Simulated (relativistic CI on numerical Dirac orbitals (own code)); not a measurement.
# Radial parameters of Ac84+

Calculated at this level of theory: Dirac-Coulomb-Breit CI, orbitals from a KLI potential per configuration, model QED (radiative potential, 1s self-energy scaled to tabulated hydrogen-like ionisation energies), unscaled Slater integrals (own radial code, finite nucleus).

Slater integrals F^k, G^k are unscaled and averaged over j, outside the closed core 1s2; ζ comes from projecting the Hamiltonian with its Breit term on Σ l·s of the shell.

- 2s2 2p: ζ(2p) = 1.8742e+07 cm⁻¹; <r>(2p) = 0.05243, <r^2>(2p) = 0.003383 (bohr units).
- 2s 2p2: F^2(2p,2p) = 1.761e+06, G^1(2s,2p) = 1.935e+06, ζ(2p) = 1.8718e+07 cm⁻¹; <r>(2s) = 0.05747, <r^2>(2s) = 0.003967, <r>(2p) = 0.05245, <r^2>(2p) = 0.003385 (bohr units).
- 2p3: F^2(2p,2p) = 1.7595e+06, ζ(2p) = 1.8695e+07 cm⁻¹; <r>(2p) = 0.05249, <r^2>(2p) = 0.003391 (bohr units).

Averages of the first 10 configurations, taken without configuration mixing, which lowers the lowest level and can move excited configurations by several eV; other configurations of the list can lie among them:

```tsv
Configuration	Parity	States	Average energy above the lowest level (eV)
2s2 2p	odd	6	2327.2
2s 2p2	even	30	4993.4
2p3	odd	20	7740.3
2s2 3s	even	2	16606.0
2p2 3s	even	30	21936.9
2s2 3p	odd	6	17412.4
2p2 3p	odd	90	22725.6
2s2 3d	even	10	17977.4
2p2 3d	even	150	23291.7
2s 2p 3s	odd	24	19230.9
```

Timing: the calculation behind this took 0.37 s of wall time on one thread (processor not recorded).
